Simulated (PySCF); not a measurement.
(E)-1-chloro-2-fluoroprop-1-ene (C3H4ClF), SMILES C/C(F)=C\Cl.

Coordinates come from a PBE-D3(BJ)/def2-SVP optimisation.

Two levels are set side by side: PBE/def2-TZVP (PySCF) and r2SCAN/def2-TZVP (PySCF). Same geometry, gas phase. Differences are taken from unrounded values.

```csv
quantity,r2SCAN
orbital gap (eV),5.25
highest occupied level (eV),-6.07
lowest empty level (eV),-0.83
dipole moment (D),0.97
mean polarisability (bohr³),50.3
```

Problem. What does PBE give, and how far is it from r2SCAN? (An estimate is asked for; the answer gives what the named calculation found.)

Solution. 
```csv
quantity,PBE,PBE minus r2SCAN
orbital gap (eV),4.83,-0.42
highest occupied level (eV),-5.85,0.22
lowest empty level (eV),-1.02,-0.20
dipole moment (D),0.91,-0.06
mean polarisability (bohr³),51.3,0.9
```

Rough cost on one machine, each run with all the roots and properties that it gave: r2SCAN against PBE about 4 times.
